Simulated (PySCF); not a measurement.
Choosing a molecule for a target property.

All species are isolated and taken at one optimised geometry (atoms past krypton carry core potentials, spin–orbit coupling is left out). Electronic properties by PySCF.

The conformers computed, where there is a choice (atom-mapped SMILES and torsion angles):
- `[CH2:1]=[CH:2]/[CH:3]=[CH:4]/[CH:5]=[O:6]`: C1–C2–C3–C4 180°, C3–C4–C5–O6 179°
- `[CH3:1][O:2][SiH2:3][O:4][c:5]1[cH:6][cH:7][cH:8][cH:9][cH:10]1`: C1–O2–Si3–O4 -59°, O2–Si3–O4–C5 172°, Si3–O4–C5–C6 -167°
- `[Cl:1][B:2]([Cl:3])[c:4]1[cH:5][cH:6][s:7][cH:8]1`: Cl1–B2–C4–C5 -1°
- `[CH2:1]=[CH:2][C:3](=[O:4])[CH:5]=[CH2:6]`: C1–C2–C3–O4 0°, C2–C3–C5–C6 180°
- `[CH3:1][O:2]/[C:3]([F:4])=[CH:5]/[S:6]([CH3:7])(=[O:8])=[O:9]`: C1–O2–C3–F4 9°, C3–C5–S6–C7 83°

(1) Wanted: HOMO–LUMO gap above 8.7 eV (CAM-B3LYP/def2-SVPD) and HOMO energy above -8.8 eV (CAM-B3LYP/def2-SVPD), at PBE0-D3(BJ)/def2-SVP geometries. Which candidate meets both?
A. `[AlH2][N]=C=O`
B. `C=C/C=C/C=O`
C. `O=C1C(=CC1)Br`
D. `F/C=C/Cl`
E. `CO[SiH2]Oc1ccccc1`
F. `[CH2]([Sn]([CH3])([CH2]C)[CH2]C)C`

(2) Wanted: static isotropic polarisability below 50 au (CAM-B3LYP/def2-SVPD) and lowest singlet excitation above 6 eV (TDDFT CAM-B3LYP/def2-SVPD), at PBE0-D3(BJ)/def2-SVP geometries. Which candidate meets both?
A. `C[CH2][Sn]([CH3])([CH2]C)[CH2]C`
B. `C=C/C=C/C=O`
C. `O=C1CC=C1Br`
D. `ClB(Cl)c1ccsc1`
E. `F/C=C/Cl`
F. `C=CC(=O)C=C`
G. `CO[SiH2]Oc1ccccc1`

(3) Wanted: vertical ionisation energy between 9.5 eV and 9.9 eV (ΔSCF CAM-B3LYP/def2-SVPD) and lowest triplet excitation (Tamm–Dancoff) below 4.1 eV (TDA CAM-B3LYP/def2-SVPD), at PBE0-D3(BJ)/def2-SVP geometries. Which candidate meets both?
A. `C=CC(=O)C=C`
B. `CO/C(F)=C/S(C)(=O)=O`
C. `F/C=C/Cl`
D. `C=C/C=C/C=O`

(4) Wanted: electronic spatial extent ⟨r²⟩ about the centre of nuclear charge between 500 bohr² and 900 bohr² (CAM-B3LYP/def2-SVPD) and dipole moment below 4 D (CAM-B3LYP/def2-SVPD), at PBE0-D3(BJ)/def2-SVP geometries. Which candidate meets both?
A. `F/C=C/Cl`
B. `O=C1CC=C1Br`
C. `C=C/C=C/C=O`
D. `C=CC(=O)C=C`
E. `ClB(Cl)c1ccsc1`
F. `C(=C(\OC)F)/S(=O)(C)=O`
G. `CO[SiH2]Oc1ccccc1`

Answers

(1) F. Computed values:
```
                          species  HOMO–LUMO gap  HOMO energy
                      C=C/C=C/C=O        7.40 eV     -8.68 eV
                    O=C1C(=CC1)Br        8.25 eV     -9.06 eV
                CO[SiH2]Oc1ccccc1        8.58 eV     -7.89 eV
                    [AlH2][N]=C=O        8.89 eV     -9.74 eV
[CH2]([Sn]([CH3])([CH2]C)[CH2]C)C        9.26 eV     -8.37 eV
                         F/C=C/Cl        9.63 eV     -8.86 eV
```

(2) E. Computed values:
| species | static isotropic polarisability | lowest singlet excitation |
| --- | --- | --- |
| F/C=C/Cl | 40.3 au | 6.36 eV |
| C=CC(=O)C=C | 66.2 au | 3.43 eV |
| O=C1CC=C1Br | 70.0 au | 4.06 eV |
| C=C/C=C/C=O | 75.9 au | 3.72 eV |
| ClB(Cl)c1ccsc1 | 105.2 au | 4.89 eV |
| CO[SiH2]Oc1ccccc1 | 113.2 au | 5.23 eV |
| C[CH2][Sn]([CH3])([CH2]C)[CH2]C | 127.3 au | 6.63 eV |

(3) A. Computed values:
```csv
species,vertical ionisation energy,lowest triplet excitation (Tamm–Dancoff)
C=C/C=C/C=O,9.45 eV,2.77 eV
C=CC(=O)C=C,9.64 eV,3.01 eV
CO/C(F)=C/S(C)(=O)=O,9.75 eV,4.23 eV
F/C=C/Cl,10.00 eV,4.03 eV
```

(4) D. Computed values:
| species | electronic spatial extent ⟨r²⟩ about the centre of nuclear charge | dipole moment |
| --- | --- | --- |
| F/C=C/Cl | 446 bohr² | 0.15 D |
| C=CC(=O)C=C | 643 bohr² | 2.58 D |
| C=C/C=C/C=O | 867 bohr² | 4.30 D |
| O=C1CC=C1Br | 925 bohr² | 3.67 D |
| C(=C(\OC)F)/S(=O)(C)=O | 1608 bohr² | 6.54 D |
| ClB(Cl)c1ccsc1 | 1819 bohr² | 2.18 D |
| CO[SiH2]Oc1ccccc1 | 2280 bohr² | 1.06 D |

Time and hardware: 9 timed runs behind this (TDDFT CAM-B3LYP/def2-SVPD; inputs of 6 to 26 atoms) needed 6.4 s to 6.8 min of wall time each (median 91 s), on one thread of various Arm Neoverse and Intel Xeon processors (where recorded). Some hosts were shared, so the times are rough.
